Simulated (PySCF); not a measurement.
**How methods differ on the excitation energy of Po²⁺**

Po²⁺ [Xe] 4f14 5d10 6s2 6p2 (3P) → Po²⁺ [Xe] 4f14 5d10 6s1 6p3 (5S), as a difference of total energies. Calculation: PySCF 2.14, in x2c-TZVPPall; the spin-free X2C one-electron Hamiltonian (Gaussian nucleus). Correlated levels: valence and next inner shell: [Kr] 4d10 4f14 frozen. The calculations carry no spin-orbit coupling.

```csv
method,excitation energy (eV)
UHF,7.888
MP2 (valence and next inner shell),9.664
SCS-MP2 (valence and next inner shell),9.777
CCSD (valence and next inner shell),9.374
CCSD(T) (valence and next inner shell),9.432
```

**Question.** How much does correlation contribute at CCSD(T) (valence and next inner shell)?

**Answer.** 9.432 − (7.888) = 1.544 eV, measured against UHF.

Spin-orbit coupling is strong in these open shells (close to jj coupling). The scalar numbers leave it out and a first-order estimate fails, so it can dominate the gap to the real levels.
